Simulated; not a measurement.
The numbers below are computed, except where a source is named.
Kr6+, 30 electrons, occupied as [Ar] 3d10 4s1 4p(1/2: 1, 3/2: 0) (not the ground configuration).

Code: a radial shooting solver on a logarithmic mesh with Libxc functionals. Model: Dirac Kohn-Sham, BLYP, spin-unpolarised, spherical densities, finite nucleus; Fermi nuclear charge, rms radius 4.1884 fm.

Energy parts (Ry):
total: -5560.97014
kinetic: 5711.51973
electron-nucleus: -13226.86112
Hartree: 2142.92816
exchange-correlation: -188.55691

Orbitals (lengths in bohr, moments of r in powers of bohr; r(max) is where P^2 peaks):
| orbital | occ. | eigenvalue (Ry) | <1/r> | <r^4> | <r> | r(max) |
|---|---|---|---|---|---|---|
| 1s1/2 | 2 | -1047.623 | 36.77 | 0.00001385 | 0.04148 | 0.02707 |
| 2s1/2 | 2 | -143.9867 | 8.229 | 0.002719 | 0.1832 | 0.1543 |
| 2p1/2 | 2 | -130.8363 | 8.200 | 0.001859 | 0.1573 | 0.1211 |
| 2p3/2 | 4 | -126.8738 | 7.915 | 0.002020 | 0.1613 | 0.1244 |
| 3s1/2 | 2 | -26.24185 | 2.720 | 0.1629 | 0.5289 | 0.4666 |
| 3p1/2 | 2 | -21.59033 | 2.608 | 0.1823 | 0.5313 | 0.4566 |
| 3p3/2 | 4 | -21.00327 | 2.540 | 0.1963 | 0.5416 | 0.4654 |
| 3d3/2 | 4 | -12.87874 | 2.304 | 0.2711 | 0.5453 | 0.4078 |
| 3d5/2 | 6 | -12.78096 | 2.287 | 0.2779 | 0.5490 | 0.4104 |
| 4s1/2 | 1 | -7.58071 | 0.9938 | 6.312 | 1.360 | 1.242 |
| 4p1/2 | 1 | -6.32647 | 0.9056 | 8.998 | 1.477 | 1.337 |
| 4p3/2 | 0 | -6.23794 | 0.8910 | 9.476 | 1.497 | 1.357 |

The highest occupied level is 4p1/2 at -86.076 eV. The density falls to 0.001 e/bohr^3 at r = 2.70 bohr. The electron density at the nucleus is 4.941e+04 e/bohr^3. Summed over all electrons, <r^2> = 11.16 bohr^2, which gives a Langevin (diamagnetic) susceptibility term of -8.84 x 10^-6 cm^3/mol.

Run time: the run behind this took 0.11 s of wall time on one thread (processor not recorded).
